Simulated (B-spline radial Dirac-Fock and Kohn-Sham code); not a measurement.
**Electron momentum distribution of Db²⁺: Compton profiles**

System: Db²⁺, configuration [Rn] 5f14 6d2 7s1 (predicted ground configuration).

Input of the calculation (task.json; shells as n, l, electrons):

```json
{"items": [{
  "Z": 105,
  "q": 2,
  "cfg": [[1, 0, 2], [2, 0, 2], [2, 1, 6], [3, 0, 2], [3, 1, 6], [3, 2, 10], [4, 0, 2], [4, 1, 6], [4, 2, 10], [4, 3, 14], [5, 0, 2], [5, 1, 6], [5, 2, 10], [5, 3, 14], [6, 0, 2], [6, 1, 6], [6, 2, 2], [7, 0, 1]],
  "A": 268,
  "rrms": 5.9599,
  "do": ["scatter"],
  "s": [0.0, 0.04, 0.05, 0.07, 0.08, 0.1, 0.13, 0.16, 0.21, 0.26, 0.33, 0.41, 0.52, 0.65, 0.82, 1.03, 1.3, 1.63, 2.06, 2.59, 3.26, 4.1, 5.16],
  "pz": [0, 0.1, 0.2, 0.3, 0.4, 0.5, 0.6, 0.8, 1.0, 1.2, 1.4, 1.6, 1.8, 2.0, 2.5, 3.0, 4.0, 5.0, 7.0, 10.0, 15.0, 20.0, 30.0, 40.0, 60.0, 100.0],
  "hv_scatter": [5000, 8047.8, 10000, 17479.3, 30000, 100000, 200000, 1000000]
}]}
```

Launch: `python xray_run.py task.json out`

Level of theory: the impulse approximation on Dirac-Fock densities; a radial atomic solver. pz is in atomic units of momentum; subshell profiles are per electron, for a selection of subshells; open shells are spread over both j values by their weights.

| pz | J total | J 3d5/2 | J 5d3/2 | J 6p1/2 | J 7s1/2 |
| --- | --- | --- | --- | --- | --- |
| 0 | 10.76 | 0.0214 | 0.109 | 0.281 | 1.14 |
| 0.1 | 10.68 | 0.0214 | 0.109 | 0.281 | 1.07 |
| 0.2 | 10.49 | 0.0214 | 0.109 | 0.281 | 0.901 |
| 0.3 | 10.21 | 0.0214 | 0.109 | 0.281 | 0.677 |
| 0.4 | 9.919 | 0.0214 | 0.109 | 0.279 | 0.458 |
| 0.5 | 9.636 | 0.0214 | 0.109 | 0.276 | 0.283 |
| 0.6 | 9.374 | 0.0214 | 0.109 | 0.272 | 0.168 |
| 0.8 | 8.876 | 0.0214 | 0.109 | 0.255 | 0.0777 |
| 1 | 8.343 | 0.0214 | 0.109 | 0.230 | 0.0693 |
| 1.2 | 7.777 | 0.0214 | 0.109 | 0.197 | 0.0652 |
| 1.4 | 7.230 | 0.0214 | 0.108 | 0.160 | 0.0512 |
| 1.6 | 6.751 | 0.0214 | 0.107 | 0.124 | 0.0343 |
| 1.8 | 6.352 | 0.0214 | 0.106 | 0.0925 | 0.0207 |
| 2 | 6.025 | 0.0214 | 0.104 | 0.0665 | 0.0121 |
| 2.5 | 5.389 | 0.0214 | 0.0968 | 0.0285 | 0.00544 |
| 3 | 4.824 | 0.0214 | 0.0852 | 0.0172 | 0.00517 |
| 4 | 3.694 | 0.0214 | 0.0555 | 0.0155 | 0.00303 |
| 5 | 2.797 | 0.0214 | 0.0292 | 0.0105 | 0.00105 |
| 7 | 1.890 | 0.0213 | 0.00713 | 0.00240 | 0.000602 |
| 10 | 1.271 | 0.0206 | 0.00519 | 0.00168 | 0.000196 |
| 15 | 0.6656 | 0.0173 | 0.00155 | 0.000307 | 7.74e-05 |
| 20 | 0.3868 | 0.0123 | 0.000442 | 0.000196 | 3.02e-05 |
| 30 | 0.1603 | 0.00443 | 0.000334 | 5.85e-05 | 7.60e-06 |
| 40 | 0.07941 | 0.00133 | 0.000138 | 1.28e-05 | 4.79e-06 |
| 60 | 0.02687 | 0.000130 | 1.66e-05 | 9.77e-06 | < 1e-6 |
| 100 | 0.006862 | 3.15e-06 | < 1e-6 | 2.39e-06 | < 1e-6 |

J(0) = 10.76. The 6p3/2 subshell gives the largest part, 13 %.

Mean momentum ⟨p⟩ by subshell (a.u.): 1s1/2 148, 2s1/2 52.3, 2p1/2 67.0, 2p3/2 48.4, 3s1/2 25.1, 3p1/2 29.8, 3p3/2 24.2, 3d3/2 29.1, 3d5/2 27.6, 4s1/2 13.5, 4p1/2 15.2, 4p3/2 13.0, 4d3/2 14.7, 4d5/2 14.1, 4f5/2 15.7, 4f7/2 15.5, 5s1/2 7.10, 5p1/2 7.69, 5p3/2 6.60, 5d3/2 6.86, 5d5/2 6.56, 5f5/2 5.83, 5f7/2 5.67, 6s1/2 3.08, 6p1/2 3.16, 6p3/2 2.49, 6d3/2 1.95, 6d5/2 1.83, 7s1/2 1.01.
